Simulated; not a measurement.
Species: Nd+. Configuration: [Xe] 4f5 (not the ground configuration). Method: scalar-relativistic Kohn-Sham, SCAN, spin-polarised, spherical densities, finite nucleus; open shells are filled with parallel spins first (spin-orbit coupling, left out, can overturn this in heavy ions); meta-GGA in the generalised Kohn-Sham scheme; Fermi nuclear charge, rms radius 4.9123 fm; computed with a radial shooting solver on a logarithmic mesh with Libxc functionals.

X-ray form factor f0, the Fourier transform of the density (f0(0) = 59):

| sin(theta)/lambda (1/angstrom) | f0 (electrons) |
|---|---|
| 0.05 | 58.093 |
| 0.1 | 55.695 |
| 0.15 | 52.429 |
| 0.2 | 48.859 |
| 0.25 | 45.380 |
| 0.3 | 42.197 |
| 0.4 | 36.853 |
| 0.5 | 32.564 |
| 0.6 | 28.959 |
| 0.8 | 23.304 |
| 1 | 19.489 |
| 1.25 | 16.468 |
| 1.5 | 14.266 |
| 2 | 10.435 |

The calculation behind this needed 0.38 s of wall time on one thread (processor not recorded).
